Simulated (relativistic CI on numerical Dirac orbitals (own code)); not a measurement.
# Cm⁷⁷⁺: sensitivity of the levels to the model

Base calculation: Dirac-Coulomb-Breit CI, separate exchange-only KLI orbitals for each configuration, a model potential for QED, unscaled Slater integrals.

Configurations in the expansion (outside the closed core [Ne]): 3s²3p⁶3d, 3s²3p⁵3d², 3s3p⁶3d², 3s²3p⁶4s, 3s²3p⁶4p, 3s²3p⁶4d, 3s²3p⁵3d4s, 3s²3p⁶4f, 3s²3p⁵3d4p, 3s²3p⁵3d4d, 3s²3p⁵3d4f, 3s3p⁶3d4s, 3s²3p⁶5s, 3s3p⁶3d4p, 3p⁶3d²4p, 3s²3p⁶5p, 3s²3p⁶5d, 3s3p⁶3d4d, 3s²3p⁶5f, 3s²3p⁶5g, 3s3p⁶3d4f, 3p⁶3d³, 3p⁵3d⁴, 3p⁵3d³4s, 3p⁶3d²4s, 3p⁵3d²4s², 3p⁶3d²4d, 3p⁵3d³4d, 3p⁵3d²4s4d. Double excitations out of closed p, d and f shells are left out; levels of such configurations are missing from the list, as are those of other unlisted configurations, and high levels can miss mixing partners. These lack a partner that the ground configuration has and come out too high: 3s²3p⁵3d4p, 3s²3p⁵3d4f.

Variants: (1) valence Slater integrals scaled by 0.9; (2) QED terms removed. Shifts of the energy above 3s²3p⁶3d ²D3/2, in eV, for the lowest level and the first level of each name with at least 55 % of one term (blank where a level changes its place among those of its configuration and J or its character, or is not in the variant):

```csv
Level,Base,Δ(1),Δ(2)
3s²3p⁶3d ²D3/2,0.00,0.00,0.00
3s²3p⁶3d ²D5/2,259.02,+0.01,-0.58
3s²3p⁵3d² ⁴D°1/2,365.52,+2.82,+2.77
3s²3p⁵3d² ⁴G°9/2,613.38,+2.70,+2.22
3s²3p⁵3d² ²H°11/2,628.01,+1.02,+2.22
3s²3p⁵3d² ²G°9/2,653.47,-1.32,+2.22
3s²3p⁵3d² ²F°5/2,689.24,-4.79,+2.22
3s²3p⁵3d² ²P°1/2,697.30,-5.61,+2.23
3s²3p⁵3d² ⁴G°11/2,870.82,+2.15,+1.66
3s²3p⁵3d² ²H°9/2,1883.53,+0.15,+2.03
3s3p⁶3d² ⁴F3/2,1954.23,+1.79,+13.99
3s3p⁶3d² ⁴F7/2,2208.35,+2.09,+13.43
3s3p⁶3d² ⁴P3/2,2223.40,+0.73,+13.43
3s3p⁶3d² ²G9/2,2231.17,-0.38,+13.43
3s3p⁶3d² ²F5/2,2236.21,-0.77,+13.45
3s3p⁶3d² ²G7/2,2243.72,-1.61,+13.44
3s3p⁶3d² ²P1/2,2255.99,-2.50,+13.45
3s3p⁶3d² ⁴F9/2,2468.04,+1.71,+12.87
```

At this charge energies of transitions that change n are usually good to better than 1 %, and those within a shell (Δn = 0) to a few per cent.

Ionisation energy from the two ground configurations alone: base 10216.8 eV. The NIST ASD value (theoretical) is 10220 eV.

LS names give the leading component of a level, which can be under half, so a name can repeat, a term be missing and a line seem to break the LS rules.

Run times: 3 timed runs behind this took 2 to 3.2 s of wall time each, on one thread of Intel Xeon Platinum 8488C (Sapphire Rapids). The hosts were shared with other jobs.
